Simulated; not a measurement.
Cr2+, configuration [Ar] 3d4.

Method: scalar-relativistic Kohn-Sham, exchange-only r2SCAN, spin-polarised, spherical densities, finite nucleus; open shells are filled with parallel spins first; meta-GGA in the generalised Kohn-Sham scheme; Fermi nuclear charge, rms radius 3.6452 fm; computed with a radial shooting solver on a logarithmic mesh with Libxc functionals.

Energy parts (hartree):
total: -1049.09616
kinetic: 1060.64437
electron-nucleus: -2488.69136
Hartree: 426.46933
exchange: -47.51850

Orbitals (lengths in bohr, moments of r in powers of bohr; r(90%) holds 90 % of the orbital's charge):
| orbital | occ. | eigenvalue (hartree) | <r^4> | <1/r> | <r> | r(90%) |
|---|---|---|---|---|---|---|
| 1s down | 1 | -217.6925 | 0.00007617 | 23.88 | 0.06356 | 0.113 |
| 1s up | 1 | -217.6908 | 0.00007618 | 23.88 | 0.06356 | 0.113 |
| 2s up | 1 | -25.60032 | 0.01803 | 5.066 | 0.2926 | 0.454 |
| 2s down | 1 | -25.52194 | 0.01781 | 5.078 | 0.2920 | 0.453 |
| 2p up | 3 | -21.56881 | 0.01423 | 4.949 | 0.2600 | 0.426 |
| 2p down | 3 | -21.50905 | 0.01400 | 4.960 | 0.2592 | 0.425 |
| 3s up | 1 | -3.65177 | 1.390 | 1.569 | 0.8974 | 1.34 |
| 3s down | 1 | -3.43153 | 1.420 | 1.560 | 0.9012 | 1.35 |
| 3p up | 3 | -2.54277 | 1.998 | 1.433 | 0.9558 | 1.47 |
| 3p down | 3 | -2.32266 | 2.057 | 1.424 | 0.9607 | 1.48 |
| 3d up | 4 | -0.86010 | 8.280 | 1.091 | 1.210 | 2.06 |
| 3d down | 0 | -0.63962 | 11.54 | 1.066 | 1.262 | 2.19 |

The highest occupied level is 3d up at -23.405 eV. The density falls to 0.001 e/bohr^3 at r = 3.09 bohr. Summed over all electrons, <r^2> = 16.54 bohr^2, which gives a Langevin (diamagnetic) susceptibility term of -13.1 x 10^-6 cm^3/mol. The electron density at the nucleus is 1.15e+04 e/bohr^3 (large components only). The spin density at the nucleus is -1.141 e/bohr^3 (1s 0.035, 2s -2.206, 3s 1.031). For comparison, the ionisation energy in NIST's Atomic Spectra Database is 30.96 eV (measured). In exact Kohn-Sham theory the highest level is minus the ionisation energy, but local and semilocal functionals leave it too shallow, through self-interaction and a potential that decays too fast; potentials with the right tail come closer.

The calculation behind this took 0.15 s (wall time) on one thread (processor not recorded).
